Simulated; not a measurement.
Relaxation path of [boroxine]+ (multiplicity 2). Method: PBE/def2-TZVP, unrestricted.

```xyz
9

B     -0.6562     1.1621     0.2629
O     -1.3229     0.0188     0.1978
B     -0.7252    -1.1353    -0.0206
O      0.6353    -1.1859    -0.2662
B      1.3325    -0.0166    -0.2559
O      0.7061     1.1437    -0.0012
H     -1.1458     2.2077     0.4782
H     -1.3209    -2.1719     0.0182
H      2.4972    -0.0226    -0.4133
```
Charge +1, spin multiplicity 2.

Energy above the end point at the optimiser's evaluations (trial steps that it rejected included):

```
evaluation | kcal/mol
        1 | ############################## 9.34
        2 | ######### 2.88
        3 | ## 0.52
        5 |  0.13
        6 |  0.10
        7 |  0.08
        8 |  0.06
        9 |  0.06
       10 |  0.02
       12 |  0.00
       13 |  0.00
       14 |  0.00
```

Distances along the way (Å):

| evaluation | B1–O2 | B5–H9 | O2–B3 |
|---|---|---|---|
| 1 | 1.33 | 1.18 | 1.32 |
| 3 | 1.39 | 1.25 | 1.37 |
| 6 | 1.39 | 1.24 | 1.37 |
| 8 | 1.39 | 1.23 | 1.36 |
| 11 | 1.40 | 1.22 | 1.36 |
| 14 | 1.40 | 1.22 | 1.36 |

Outcome: the intended bonds are there; minimum (C2v). No other multiplicity that converged ends lower. <S²> = 0.75.
